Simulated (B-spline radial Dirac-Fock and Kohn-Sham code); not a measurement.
Calculated with an atomic code on a B-spline grid, using ΔSCF Dirac-Fock with Breit, self-energy and vacuum polarisation, finite nucleus, configuration average. The model has no electron correlation.

**Question.** An atom or ion in its tabulated ground configuration has these computed binding energies (the last is its least bound level). Which is it?

| level | binding energy (eV) |
| --- | --- |
| L1 | 21187.6 |
| L2 | 20451.8 |
| M1 | 7105.6 |
| M2 | 6782.0 |
| M4 | 5592.3 |
| M5 | 5451.7 |
| N4,5 | 2676.3 |

**Answer.** Fr⁴⁹⁺: Z = 87 with 38 electrons, [Kr] 4d2.

**Question.** An atom or ion in its tabulated ground configuration has these computed binding energies (the last is its least bound level). Which is it?

```
level  binding energy (eV)
   1s               7359.9
   2s               1098.2
2p1/2                970.7
   3s                304.6
   3p                262.4
```

**Answer.** Fe⁹⁺: Z = 26 with 17 electrons, [Ne] 3s2 3p5. The hydrogen-like estimate √(E/Ry) = 23.3 for the K level lies 2.7 below Z; the outermost level, at 262.4 eV, fixes the charge.

**Question.** Identify the element and charge state from the binding energies below (tabulated ground configuration; the least bound level is included).

```csv
level,binding energy (eV)
2s,16078.7
2p3/2,13246.3
3p1/2,3768.4
4s,1105.2
4d3/2,643.5
4d5/2,621.0
5d,200.1
```

**Answer.** Pb¹¹⁺: Z = 82 with 71 electrons, [Xe] 4f14 5d3.

**Question.** An atom or ion in its tabulated ground configuration has these computed binding energies (the last is its least bound level). Which is it?

| level | binding energy (eV) |
| --- | --- |
| L1 | 28809.0 |
| L3 | 22399.4 |
| M3 | 7233.4 |
| M4 | 6596.3 |
| N2 | 3513.3 |
| N5 | 2746.6 |
| N6,7 | 2371.0 |

**Answer.** Es⁴⁶⁺: Z = 99 with 53 electrons, [Kr] 4d10 4f7.
